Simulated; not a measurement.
Species: I4+. Configuration: [Kr] 4d9.75 5s2 5p1 6p0.25 (fractional occupations, a model configuration). Method: Dirac Kohn-Sham, BLYP, spin-unpolarised, spherical densities, finite nucleus; open shells fill j = l - 1/2 first; Fermi nuclear charge, rms radius 4.75 fm; computed with a radial shooting solver on a logarithmic mesh with Libxc functionals.

Normalised radial functions P(r) = r R(r) (large component), r in bohr:

r,4d5/2
0.002716,0.0000
0.003651,0.0001
0.004949,0.0002
0.006707,0.0006
0.009017,0.0013
0.01222,0.0031
0.01643,0.0069
0.02227,0.0154
0.03018,0.0333
0.04057,0.0676
0.05499,0.1322
0.07393,0.2355
0.1002,0.3846
0.1358,0.5452
0.1826,0.6285
0.2474,0.5113
0.3353,0.1042
0.4508,-0.4856
0.611,-1.0051
0.8215,-1.1448
1.113,-0.8920
1.509,-0.4869
2.029,-0.1838
2.749,-0.0409
3.726,-0.0046
5.01,-0.0002
6.789,0.0000
9.128,0.0000
12.37,0.0000

4d5/2: eigenvalue -97.075 eV, 1 radial node at r = 0.355 bohr, <r> = 0.912 bohr, 90 % of the charge inside 1.39 bohr.

The calculation behind this needed 0.2 s on one thread (processor not recorded).
